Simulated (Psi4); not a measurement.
Psi4 was given this input:
```
memory 2 GB

molecule {
1 1
Ge    2.10517554    0.54051436   -0.10919546
Ge   -0.00563252   -0.83524461   -0.31411697
Ge   -2.08063601    0.28223317    0.41586544
H     3.97077722    0.69592145    1.97724662
H     2.73953943    1.57426415   -1.08683045
H     0.23661917   -1.17295556   -1.78334654
H     0.57347034   -2.02605648    0.44626259
H    -3.15341794   -0.74232271    0.24126009
H    -2.26261313    1.47000286   -0.47692958
H    -1.88024295    0.67012238    1.84794890
}

set {
  basis sto-3g
  reference uhf
  stability_analysis follow
  scf_type pk
}

energy('scf')
print_variables()
```

**Question.** What total energy does HF/STO-3G in Psi4 1.11 give?

**Answer.** -6159.0598 Eh

**Question.** Give the nuclear repulsion energy at the level HF/STO-3G.

**Answer.** 699.2779 Eh

**Question.** Predict the <S^2> from HF/STO-3G.

**Answer.** 0.922
